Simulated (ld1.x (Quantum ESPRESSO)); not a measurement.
**Ni: PAW pseudisation with PBE, fully relativistic reference atom.**

Ni, PAW, made with ld1.x (Quantum ESPRESSO) 7.5 (PBE, fully relativistic). Core [Ne], reference 3s2 3p6 3d8.5 4s1.5 4p0. Waves: 3s (bound): rcut 1.25, rcutus 1.35 bohr; 4s (bound): rcut 1.25, rcutus 1.35 bohr; 3p (bound): rcut 1.10, rcutus 1.25 bohr; 4p (bound, empty): rcut 1.10, rcutus 1.25 bohr; 3d (bound): rcut 1.60, rcutus 1.90 bohr; 3d channel at 0.15 Ry: rcut 1.60, rcutus 1.90 bohr; 4f channel at 0.25 Ry: rcut 1.40, rcutus 1.65 bohr; 4f channel at 0.95 Ry: rcut 1.40, rcutus 1.65 bohr. Local part: all-electron potential smoothed inside 1.65 bohr (lloc = -1). Core correction: a·sin(br)/r model core, default radius (ld1.x builds one for every PAW set, though the input has nlcc=.false.). Augmentation charge: PSQ, inside the norm-conserving radii.

Open shells are filled in proportion to 2j + 1 (rel_dist='average').

All-electron outer shells of the reference configuration (PBE, scalar-relativistic, ld1.x):

```json
{"shell": "2s", "level (eV)": "-978.81", "outermost node (bohr)": "0.07", "outermost maximum (bohr)": "0.21"}
{"shell": "2p", "level (eV)": "-841.69", "outermost node (bohr)": "–", "outermost maximum (bohr)": "0.16"}
{"shell": "3s", "level (eV)": "-108.34", "outermost node (bohr)": "0.30", "outermost maximum (bohr)": "0.64"}
{"shell": "3p", "level (eV)": "-68.74", "outermost node (bohr)": "0.27", "outermost maximum (bohr)": "0.65"}
{"shell": "3d", "level (eV)": "-6.58", "outermost node (bohr)": "–", "outermost maximum (bohr)": "0.63"}
{"shell": "4s", "level (eV)": "-5.04", "outermost node (bohr)": "0.92", "outermost maximum (bohr)": "2.29"}
{"shell": "4p", "level (eV)": "-0.97", "outermost node (bohr)": "1.01", "outermost maximum (bohr)": "3.42"}
```

Tests: 3s2 3p6 3d8 4s2 4p0; 3s2 3p6 3d8 4s1 4p0; 3s2 3p6 3d8 4s0 4p0; 3s1 3p6 3d8 4s2 4p0; 3s2 3p6 3d9 4s1 4p0; 3s2 3p5 3d8 4s2 4p0; 3s2 3p6 3d7 4s2 4p0. Which has the largest error in its energy relative to the reference configuration, and how large is it?

3s1 3p6 3d8 4s2 4p0, with -97 meV (all-electron minus pseudo) on +120.58 eV.

The ghost test of this file was not conclusive.

The calculation behind this took 2.7 s on one thread (processor not recorded).
